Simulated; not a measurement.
`C=[C](F)[GaH2]` + `B1CN1` → `[GaH2][N]1BC1` + `C=CF` at 400 K and 1 bar (ligand exchange at a Ga–C bond).

Computed with an electronic-structure code on PBE0-D4/def2-TZVP structures; ΔE is electronic, products minus reactants. CCSD(T)/CBS is the MP2 limit (def2-TZVPP, def2-QZVPP) plus CCSD(T) − MP2 in def2-TZVPP, frozen cores. This one scheme is used for every species. For Ga outer-core shells are correlated without core-valence functions, which leaves a few kJ/mol of doubt a bond. Scalar relativity is left out up to krypton.

```
         species  CCSD(T)/CBS energy (Eh)  H − E (kJ/mol)  S (J/(mol·K))
`C=[C](F)[GaH2]`              -2102.18893           151.2          346.6
         `B1CN1`               -119.91915           159.9          273.3
 `[GaH2][N]1BC1`              -2044.47092           179.4          349.7
          `C=CF`               -177.66469           132.8          268.3
```

H − E and S are ideal-gas, rigid-rotor, harmonic terms from PBE0-D4/def2-TZVP. 1 Eh = 2625.50 kJ/mol, R = 8.31446 J/(mol·K).

Task: By hand: ΔE, ΔH, ΔS and ΔG.

Result: ΔE = (-2044.47092) + (-177.66469) − (-2102.18893) − (-119.91915) = -0.02753 Eh = -72.3 kJ/mol. Δ(H − E) = 179.4 + 132.8 − 151.2 − 159.9 = 1.1, so ΔH = -71.2 kJ/mol. ΔS = 349.7 + 268.3 − 346.6 − 273.3 = -1.9 J/(mol·K). ΔG = -71.2 − 400 × (-1.9)/1000 = -70.4 kJ/mol.

Task: By hand: the equilibrium constant, and the temperature at which ΔG would vanish if ΔH and ΔS stayed fixed.

Result: log₁₀ K = −ΔG/(RT ln 10) = 9.2. ΔG = 0 at ΔH/ΔS = 37474 K, far beyond where these terms or the molecules hold.

The number of gas molecules stays the same, so ΔS is small and ΔH decides. A doubt of 5 kJ/mol in ΔE shifts log₁₀ K by 0.7 here. These are equilibria of isolated gas molecules and say nothing of rates. Largest T1 diagnostic: 0.014 (customary marks: 0.02 for closed shells, 0.045 for open ones).

Wall times of runs on species here (6 to 9 atoms): PBE0-D4/def2-TZVPP single point (4 runs), 1.1 to 4.2 s each; PBE0-D4/def2-TZVP relaxation (4 runs), 7 to 68 s each; MP2/def2-QZVPP single point (3 runs), 5.5 to 29 s each; CCSD(T)/def2-TZVPP single point (4 runs), 8 s to 2.3 min each; PBE0-D4/def2-TZVP vibrational analysis (4 runs), 29 s to 3.1 min each; CCSD(T)/def2-QZVPP single point, 8.6 min. They ran on 2 threads of various Arm Neoverse and Intel Xeon processors (where recorded). Some hosts were shared with other jobs. The program was a development build.
